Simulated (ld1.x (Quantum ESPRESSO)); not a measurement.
## Logarithmic derivatives: P (Z = 15), ultrasoft

- Element: P
- Generator: ld1.x (Quantum ESPRESSO) 7.5
- Type: ultrasoft
- Functional: Wu–Cohen
- Relativity: non-relativistic
- Frozen core: [He]
- Valence charge: 13
- Reference configuration: 2s2 2p6 3s2 3p3
- Partial waves: 2s (bound): rcut 0.85, rcutus 1.10 bohr; 3s (bound): rcut 0.85, rcutus 1.10 bohr; 2p (bound): rcut 0.70, rcutus 0.75 bohr; 3p (bound): rcut 0.70, rcutus 0.75 bohr
- Local potential: all-electron potential smoothed inside 0.85 bohr (lloc = -1)
- Core correction: none
- Augmentation charge: PSQ, radius 0.55 bohr

The phase is arctan(r·u′/u) with u = r·R(r), unwrapped; energies in Ry, scanned from -15 to 5 Ry. A pole is an energy at which the radial function vanishes at the test radius. The pseudo phase is shifted by a multiple of π to meet the all-electron one at the reference energy, and phase errors are pseudo minus all-electron; the curves can meet again beyond the range given. Levels narrower than the energy grid can be missing from the lists of poles.

Question: For each channel, where are the poles, and over which energies does the pseudopotential scatter like the atom?

Answer:

```tsv
channel	radius (bohr)	reference energy (Ry)	poles, all-electron	poles, pseudo	unbroken range about the reference energy with phases within 0.05 rad	phase error 1 Ry above the reference energy (rad)
s	1.20	-1.02	-12.28	-12.40	above -11.7	-0.001
p	1.20	-0.40	-8.74	-8.74	the whole range	-0.000
```

The ghost test of this file was not conclusive. Its overlap operator is not positive definite in a basis up to 400 Ry (lowest eigenvalue s -0.54), so the file is unfit for use: the generalised eigenproblem breaks down once the basis is large enough, and its test numbers describe a broken file.

Phases in the p channel:

```json
{"E (Ry)": "-15.00", "all-electron": "1.321", "pseudo": "1.321"}
{"E (Ry)": "-14.52", "all-electron": "1.314", "pseudo": "1.314"}
{"E (Ry)": "-14.04", "all-electron": "1.306", "pseudo": "1.306"}
{"E (Ry)": "-13.56", "all-electron": "1.297", "pseudo": "1.297"}
{"E (Ry)": "-13.08", "all-electron": "1.286", "pseudo": "1.286"}
{"E (Ry)": "-12.60", "all-electron": "1.273", "pseudo": "1.273"}
{"E (Ry)": "-12.12", "all-electron": "1.257", "pseudo": "1.257"}
{"E (Ry)": "-11.64", "all-electron": "1.235", "pseudo": "1.235"}
{"E (Ry)": "-11.16", "all-electron": "1.204", "pseudo": "1.204"}
{"E (Ry)": "-10.68", "all-electron": "1.151", "pseudo": "1.151"}
{"E (Ry)": "-10.20", "all-electron": "1.040", "pseudo": "1.040"}
{"E (Ry)": "-9.72", "all-electron": "0.627", "pseudo": "0.627"}
{"E (Ry)": "-9.24", "all-electron": "-1.102", "pseudo": "-1.102"}
{"E (Ry)": "-8.76", "all-electron": "-1.565", "pseudo": "-1.565"}
{"E (Ry)": "-8.28", "all-electron": "-1.684", "pseudo": "-1.684"}
{"E (Ry)": "-7.80", "all-electron": "-1.741", "pseudo": "-1.741"}
{"E (Ry)": "-7.32", "all-electron": "-1.778", "pseudo": "-1.778"}
{"E (Ry)": "-6.84", "all-electron": "-1.805", "pseudo": "-1.805"}
{"E (Ry)": "-6.36", "all-electron": "-1.827", "pseudo": "-1.827"}
{"E (Ry)": "-5.88", "all-electron": "-1.848", "pseudo": "-1.848"}
{"E (Ry)": "-5.40", "all-electron": "-1.868", "pseudo": "-1.868"}
{"E (Ry)": "-4.92", "all-electron": "-1.887", "pseudo": "-1.887"}
{"E (Ry)": "-4.44", "all-electron": "-1.908", "pseudo": "-1.908"}
{"E (Ry)": "-3.96", "all-electron": "-1.929", "pseudo": "-1.929"}
{"E (Ry)": "-3.48", "all-electron": "-1.952", "pseudo": "-1.952"}
{"E (Ry)": "-3.00", "all-electron": "-1.978", "pseudo": "-1.978"}
{"E (Ry)": "-2.52", "all-electron": "-2.007", "pseudo": "-2.007"}
{"E (Ry)": "-2.04", "all-electron": "-2.040", "pseudo": "-2.040"}
{"E (Ry)": "-1.56", "all-electron": "-2.078", "pseudo": "-2.078"}
{"E (Ry)": "-1.08", "all-electron": "-2.124", "pseudo": "-2.124"}
{"E (Ry)": "-0.60", "all-electron": "-2.178", "pseudo": "-2.178"}
{"E (Ry)": "-0.12", "all-electron": "-2.244", "pseudo": "-2.244"}
{"E (Ry)": "0.36", "all-electron": "-2.326", "pseudo": "-2.326"}
{"E (Ry)": "0.84", "all-electron": "-2.429", "pseudo": "-2.429"}
{"E (Ry)": "1.32", "all-electron": "-2.560", "pseudo": "-2.560"}
{"E (Ry)": "1.80", "all-electron": "-2.726", "pseudo": "-2.726"}
{"E (Ry)": "2.28", "all-electron": "-2.930", "pseudo": "-2.930"}
{"E (Ry)": "2.76", "all-electron": "-3.167", "pseudo": "-3.167"}
{"E (Ry)": "3.24", "all-electron": "-3.414", "pseudo": "-3.414"}
{"E (Ry)": "3.72", "all-electron": "-3.644", "pseudo": "-3.644"}
{"E (Ry)": "4.20", "all-electron": "-3.840", "pseudo": "-3.840"}
{"E (Ry)": "4.68", "all-electron": "-3.997", "pseudo": "-3.997"}
```

The run behind this took 1.8 s on one thread (processor not recorded).
